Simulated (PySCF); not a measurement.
Computed IR spectrum (relative IR intensity) of a molecule C4H7BFN. Geometry: r2SCAN-D4/def2-SVP. One conformer was computed; it need not be the lowest. Method: PySCF with r2SCAN-D4/def2-SVP. Frequencies are harmonic and unscaled.

ν (cm⁻¹): 143 (w), 167 (w), 435 (w), 628 (w), 686 (w), 795 (vw), 843 (m), 859 (m), 964 (w), 1021 (w), 1061 (vw), 1121 (w), 1169 (w), 1237 (w), 1285 (m), 1328 (m), 1384 (vw), 1423 (m), 1441 (vw), 1460 (vs), 1469 (w), 1479 (vw), 1623 (m), 3027 (w), 3039 (m), 3075 (w), 3093 (vw), 3136 (w), 3143 (w), 3148 (vw) (against the strongest line: vs over 80 %, s over 45 %, m over 15 %, w over 4 %, vw less)

### Question
Identify the compound among the candidates.
(A) CCC1=NCB1F
(B) CC1=CB(F)NC1
(C) CN=C1CB(F)C1
(D) C#CB(CF)NC

### Answer
A, CCC1=NCB1F
